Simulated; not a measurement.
Species: CNO, net charge 0, doublet state. SMILES: N#C[O]
Geometry: optimised at B3LYP-D3(BJ)/def2-TZVP.

B3LYP/6-31G* beside other levels, property by property. Terms: spin-orbit terms left out; dispersion terms only where a functional's name holds one; non-relativistic; frozen cores in correlated levels; atomisation electronic, to ground-state atoms; UHF or UKS for open shells; 6-31G* and kin with 6d, 5d where marked; each state is the SCF solution reached for its charge and spin. Basis-set limits of correlation are two-point, X^-3; Hartree-Fock from the larger set. [CCSD(T)-MP2]/basis is that difference in the basis named. Ab initio and DFT rows: single points at B3LYP-D3(BJ) geometries, with unscaled harmonic terms from B3LYP/6-31G* at its own minima, enthalpies of formation by atomisation with measured atoms. Anions need diffuse functions, which STO-3G, LANL2DZ, def2-SVP, cc-pVDZ and Pople sets without + lack. A UHF reference is markedly spin-contaminated in at least one set, which strains HF and MP2.

Measured values: Active Thermochemical Tables 1.112 (ions: stationary electron), as tabulated in the package chemicals; they hold spin-orbit and core effects, anharmonicity. Coupled cluster is a level with limits of its own, used here on species with T1 under 0.025 (0.045 for open shells) and stable references: (a) RI-MP2/CBS(aug-cc-pVTZ,aug-cc-pVQZ)+[CCSD(T)-MP2]/aug-cc-pVTZ; (b) CCSD(T)/CBS(cc-pVTZ,cc-pVQZ).

| property | B3LYP/6-31G* | B3LYP/STO-3G | MP2/6-31G* | wB97M-V/def2-TZVPD | to compare with |
|---|---|---|---|---|---|
| atomisation energy (kcal/mol) | 319.7 | 286.8 | 297.0 | 321.5 | 315.0 coupled cluster (b) |
| vertical electron affinity to the singlet (eV) | 2.67 | -1.41 | 2.96 | 3.33 | 3.55 coupled cluster (a) |
| enthalpy of formation at 298 K (kcal/mol) | 28.0 | 60.9 | 50.7 | 26.2 | 30.4 measured |

As the rows show:
- atomisation energy: B3LYP/6-31G* lies 4.7 kcal/mol above coupled cluster.
- vertical electron affinity to the singlet: B3LYP/6-31G* lies 0.88 eV below coupled cluster.
- enthalpy of formation at 298 K: B3LYP/6-31G* lies 2.4 kcal/mol below the measured value.

The properties are those with a value to compare with, at most eight drawn at random. No case is left out for the size of its miss. Left out are saddle points of the reference geometry, anions that the best level run finds unbound, excited spin states, species near biochemistry, cases with under five habitual levels, runs that failed or whose electronic state is in doubt, and table entries that another table contradicts.
